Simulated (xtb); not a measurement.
xtb input (GFN2-xTB):

```bash
xtb mol.xyz --gfn 2 --ohess tight --chrg -1 --uhf 0
```
mol.xyz:
```
15

C      1.71780923    -0.08809002    -0.53710700
Si    -0.03809177     0.04112713     0.22038982
C     -0.93702578     1.27229181    -0.93701938
C     -0.81193498    -1.59899736    -0.30085897
N      0.15286244     0.45780995     1.82391066
H      2.23858051     0.89283594    -0.44097288
H      2.35055930    -0.87461434    -0.03429284
H      1.70250275    -0.37016635    -1.67273623
H     -0.94070190     0.92761016    -2.04045380
H     -0.45606612     2.30670680    -0.87368148
H     -1.97624316     1.36038214    -0.70186643
H     -0.79319378    -1.83428610    -1.38700041
H     -1.86534902    -1.62959269     0.05874311
H     -0.36035612    -2.45243870     0.24610240
H     -0.74338747     0.52150965     2.29368397
```

Output:

```
           -------------------------------------------------
          |                Calculation Setup                |
           -------------------------------------------------

           -------------------------------------------------
          |                 G F N 2 - x T B                 |
           -------------------------------------------------

        Reference                      10.1021/acs.jctc.8b01176
      * Hamiltonian:
        H0-scaling (s, p, d)           1.850000    2.230000    2.230000
        zeta-weighting                 0.500000
      * Dispersion:
        s8                             2.700000
        a1                             0.520000
        a2                             5.000000
        s9                             5.000000
      * Repulsion:
        kExp                           1.500000    1.000000
        rExp                           1.000000
      * Coulomb:
        alpha                          2.000000
        third order                    shell-resolved
        anisotropic                    true
        a3                             3.000000
        a5                             4.000000
        cn-shift                       1.200000
        cn-exp                         4.000000
        max-rad                        5.000000

          ...................................................
          :                      SETUP                      :
          :.................................................:
          :  # basis functions                  36          :
          :  # atomic orbitals                  35          :
          :  # shells                           21          :
          :  # electrons                        32          :
          :  max. iterations                   250          :
          :  Hamiltonian                  GFN2-xTB          :
          :  restarted?                      false          :
          :  GBSA solvation                  false          :
          :  PC potential                    false          :
          :  electronic temp.          300.0000000     K    :
          :  accuracy                    1.0000000          :
          :  -> integral cutoff          0.2500000E+02      :
          :  -> integral neglect         0.1000000E-07      :
          :  -> SCF convergence          0.1000000E-05 Eh   :
          :  -> wf. convergence          0.1000000E-03 e    :
          :  Broyden damping             0.4000000          :
          :  net charge                         -1          :
          :  unpaired electrons                  0          :
          ...................................................

 iter      E             dE          RMSdq      gap      omega  full diag
   1    -16.4500633 -0.164501E+02  0.540E+00    6.36       0.0  T
   2    -16.5021089 -0.520456E-01  0.617E+00    4.90       1.0  T
   3    -16.5090197 -0.691083E-02  0.575E+00    5.04       1.0  T
   4    -16.4713134  0.377063E-01  0.281E+00    5.02       1.0  T
   5    -16.5199376 -0.486242E-01  0.864E-01    5.74       1.0  T
   6    -16.5207367 -0.799107E-03  0.201E-01    5.91       1.0  T
[...]
           -------------------------------------------------
          |               Frequency Printout                |
           -------------------------------------------------
 projected vibrational frequencies (cm⁻¹)
eigval :       -0.00    -0.00    -0.00     0.00     0.00     0.00
eigval :       64.22    97.25   111.90   158.70   183.68   229.88
eigval :      250.17   256.14   296.83   597.82   633.70   685.37
eigval :      753.48   759.50   769.29   799.49   809.15   823.03
eigval :      916.35  1162.79  1366.52  1367.99  1371.09  1529.21
eigval :     1534.30  1536.05  1544.62  1545.66  1553.27  2967.13
eigval :     2972.42  2973.82  2981.65  2986.57  2996.19  2997.94
Molecule has the following symmetry elements: (sigma)
It seems to be the Cs point group
eigval :     3020.83  3030.39  3337.02
 reduced masses (amu)
   1: 13.79   2: 14.19   3: 12.19   4: 12.88   5:  9.81   6: 14.33   7:  1.19   8:  1.23
   9:  1.30  10:  8.13  11:  8.85  12: 11.94  13: 14.60  14: 13.20  15:  2.54  16: 11.33
  17: 14.26  18: 12.32  19:  2.98  20:  2.88  21:  3.12  22:  4.48  23:  5.51  24:  6.39
  25:  5.76  26: 18.85  27:  3.10  28:  3.14  29:  3.13  30:  1.66  31:  1.64  32:  1.64
  33:  1.64  34:  1.65  35:  1.63  36:  1.93  37:  1.91  38:  1.81  39:  1.80  40:  1.80
  41:  1.43  42:  1.44  43:  1.94  44:  1.41  45:  1.89
 IR intensities (km·mol⁻¹)
   1: 12.24   2:  7.35   3:  6.00   4:  5.85   5:  0.70   6:  7.62   7:  0.30   8:  0.13
   9:  0.08  10:  0.76  11:  0.23  12:  2.06  13: 48.87  14: 25.78  15: 30.27  16: 16.24
  17: 77.72  18: 29.70  19:  0.49  20:  6.45  21: 18.90  22:113.79  23: 81.33  24:178.19
  25:223.34  26:320.17  27:  0.03  28:  0.04  29:  0.12  30:  0.58  31:  7.80  32:  5.84
  33:  1.25  34:  1.71  35: 12.90  36:  3.57  37:140.08  38: 17.14  39:222.64  40:303.79
  41:126.08  42:  1.30  43:179.91  44: 72.90  45:124.88
 Raman intensities (Ä⁴*amu⁻¹)
   1:  0.00   2:  0.00   3:  0.00   4:  0.00   5:  0.00   6:  0.00   7:  0.00   8:  0.00
   9:  0.00  10:  0.00  11:  0.00  12:  0.00  13:  0.00  14:  0.00  15:  0.00  16:  0.00
  17:  0.00  18:  0.00  19:  0.00  20:  0.00  21:  0.00  22:  0.00  23:  0.00  24:  0.00
  25:  0.00  26:  0.00  27:  0.00  28:  0.00  29:  0.00  30:  0.00  31:  0.00  32:  0.00
  33:  0.00  34:  0.00  35:  0.00  36:  0.00  37:  0.00  38:  0.00  39:  0.00  40:  0.00
  41:  0.00  42:  0.00  43:  0.00  44:  0.00  45:  0.00
 output can be read by thermo (or use thermo option).
 writing <g98.out> molden fake output.
 recommended (thermochemical) frequency scaling factor: 1.0
           -------------------------------------------------
          |             Thermodynamic Functions             |
           -------------------------------------------------

cs  symmetry found (for desy threshold:  0.10E+00) used in thermo

          ...................................................
          :                      SETUP                      :
          :.................................................:
          :  # frequencies                          39      :
          :  # imaginary freq.                       0      :
          :  linear?                             false      :
          :  only rotor calc.                    false      :
          :  symmetry                               cs      :
          :  rotational number                       1      :
          :  scaling factor                  1.0000000      :
          :  rotor cutoff                   50.0000000 cm⁻¹ :
          :  imag. cutoff                  -20.0000000 cm⁻¹ :
          :.................................................:

    mode    ω/cm⁻¹     T·S(HO)/kcal·mol⁻¹    T·S(FR)/kcal·mol⁻¹   T·S(vib)
   ------------------------------------------------------------------------
       1     64.22    -1.28894 ( 73.13%)    -0.98191 ( 26.87%)    -1.20643
       2     97.25    -1.04614 ( 93.47%)    -0.85916 (  6.53%)    -1.03393
       3    111.90    -0.96471 ( 96.17%)    -0.81761 (  3.83%)    -0.95907
       4    158.70    -0.76482 ( 99.02%)    -0.71419 (  0.98%)    -0.76433
       5    183.68    -0.68297 ( 99.45%)    -0.67092 (  0.55%)    -0.68291
       6    229.88    -0.56048 ( 99.78%)    -0.60448 (  0.22%)    -0.56058
       7    250.17    -0.51561 ( 99.84%)    -0.57944 (  0.16%)    -0.51571
       8    256.14    -0.50326 ( 99.86%)    -0.57246 (  0.14%)    -0.50336
       9    296.83    -0.42776 ( 99.92%)    -0.52879 (  0.08%)    -0.42784
   ------------------------------------------------------------------------

   temp. (K)  partition function   enthalpy   heat capacity  entropy
                                   cal/mol     cal/K/mol   cal/K/mol   J/K/mol
 298.15  VIB   408.                 4026.751     24.591     25.114
         ROT  0.149E+06              888.752      2.981     26.657
         INT  0.609E+08             4915.504     27.572     51.771
Note: The following floating-point exceptions are signalling: IEEE_UNDERFLOW_FLAG IEEE_DENORMAL
normal termination of xtb
         TR   0.801E+27             1481.254      4.968     39.326
         TOT                        6396.7574    32.5397    91.0974   381.1514

       T/K    H(0)-H(T)+PV         H(T)/Eh          T*S/Eh         G(T)/Eh
   ------------------------------------------------------------------------
    298.15    0.101939E-01    0.133150E+00    0.432833E-01    0.898665E-01
   ------------------------------------------------------------------------

         :::::::::::::::::::::::::::::::::::::::::::::::::::::
         ::                  THERMODYNAMIC                  ::
         :::::::::::::::::::::::::::::::::::::::::::::::::::::
         :: total free energy         -16.246674077120 Eh   ::
         ::.................................................::
         :: total energy              -16.336540578836 Eh   ::
         :: zero point energy           0.122955921874 Eh   ::
         :: G(RRHO) w/o ZPVE           -0.033089420158 Eh   ::
         :: G(RRHO) contrib.            0.089866501716 Eh   ::
         :::::::::::::::::::::::::::::::::::::::::::::::::::::

optimized geometry written to: xtbopt.xyz

           -------------------------------------------------
          | TOTAL ENERGY              -16.336540578836 Eh   |
          | TOTAL ENTHALPY            -16.203390775127 Eh   |
          | TOTAL FREE ENERGY         -16.246674077120 Eh   |
          | GRADIENT NORM               0.000231673768 Eh/α |
          | HOMO-LUMO GAP               6.181751388616 eV   |
           -------------------------------------------------

------------------------------------------------------------------------
------------------------------------------------------------------------
 total:
 SCF:
 ANC optimizer:
 analytical hessian:
```

It need not be the lowest isomer of its formula. Whether it binds its extra electron was not tested at this geometry.
